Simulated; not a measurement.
Calculated with an electronic-structure code (gas phase, PBE0-D4/def2-TZVP geometries, no zero-point term in ΔE). CBS: MP2 limit from def2 TZ/QZ plus the TZ coupled-cluster correction, frozen cores. This one scheme is used for every species. Each species was taken in one conformer, which may not be the lowest.

Consider the cleavage of the Si–Al bond: `[NH2][AlH][SiH]([SiH3])Cl` + `C=N` → `C=N[SiH]([SiH3])Cl` + `[NH2][AlH2]`.

`[NH2][AlH][SiH]([SiH3])Cl`:

Cartesian coordinates in Å:
```
N 1.498 -0.627 1.763
Al 0.191 -1.581 1.055
Si -0.999 -0.514 -0.808
Si -0.491 1.757 -1.050
Cl -0.387 -1.478 -2.561
H 2.099 -0.936 2.510
H 1.771 0.293 1.456
H -0.092 -3.028 1.632
H -2.483 -0.656 -0.755
H 0.987 1.938 -1.057
H -1.042 2.502 0.118
H -1.051 2.331 -2.302
```

`C=N`:

Cartesian coordinates in Å:
```
C -0.056 -0.355 -0.152
N -0.454 0.790 0.196
H 0.971 -0.722 -0.042
H -0.772 -1.048 -0.598
H 0.310 1.336 0.596
```

`C=N[SiH]([SiH3])Cl`:

Cartesian coordinates in Å:
```
C -1.517 1.689 -0.548
N -1.259 0.679 0.155
Si -0.377 -0.734 -0.291
Si 1.572 -0.821 0.997
Cl 0.177 -0.733 -2.293
H -2.071 2.530 -0.118
H -1.218 1.793 -1.600
H -1.279 -1.893 -0.096
H 2.359 -2.024 0.621
H 2.377 0.400 0.729
H 1.236 -0.886 2.444
```

`[NH2][AlH2]`:

```xyz
6

N    -0.133    0.927   -0.047
Al    0.118   -0.819    0.042
H    -0.505    1.494    0.698
H     0.074    1.499   -0.850
H    -0.267   -1.554    1.390
H     0.713   -1.547   -1.232
```

```json
{"species": "`[NH2][AlH][SiH]([SiH3])Cl`", "HF/def2-QZVPP energy (Eh)": "-1338.00021"}
{"species": "`C=N`", "HF/def2-QZVPP energy (Eh)": "-94.07628"}
{"species": "`C=N[SiH]([SiH3])Cl`", "HF/def2-QZVPP energy (Eh)": "-1133.33253"}
{"species": "`[NH2][AlH2]`", "HF/def2-QZVPP energy (Eh)": "-298.76514"}
```

(1) Work out ΔE.

Largest T1 diagnostic among the species: 0.013.

## Answers

(1) ΔE = (-1133.33253) + (-298.76514) − (-1338.00021) − (-94.07628) = -0.02118 Eh = -13.3 kcal/mol. CCSD(T)/CBS gives -9.4 kcal/mol.

From PBE to PBE0 (25 % exact exchange), in def2-TZVPP and without D4, ΔE moves by −0.8 kcal/mol. In def2-TZVPP, CCSD(T) changes the Hartree–Fock value by +3.8 kcal/mol (the triples alone add +0.3 kcal/mol) and MP2 changes it by +1.2 kcal/mol.

Wall times of runs on species here (5 to 12 atoms): PBE0-D4/def2-TZVPP single point (4 runs), 0.8 to 4.2 s each on 2 to 4 threads; PBE0-D4/def2-TZVP relaxation (4 runs), 8.5 s to 2.3 min each on 2 to 4 threads; MP2/def2-QZVPP single point (2 runs), 24 to 26 s each on 4 threads; PBE0-D4/def2-TZVP vibrational analysis (2 runs), 11 to 46 s each on 2 threads; CCSD(T)/def2-QZVPP single point (2 runs), 21 to 77 s each on 2 threads; CCSD(T)/def2-TZVPP single point (4 runs), 2.5 s to 2.8 min each on 2 to 4 threads. They ran on AMD EPYC 7B13 or Arm Neoverse V1 (where recorded). Some hosts were shared with other jobs. The program was a development build.
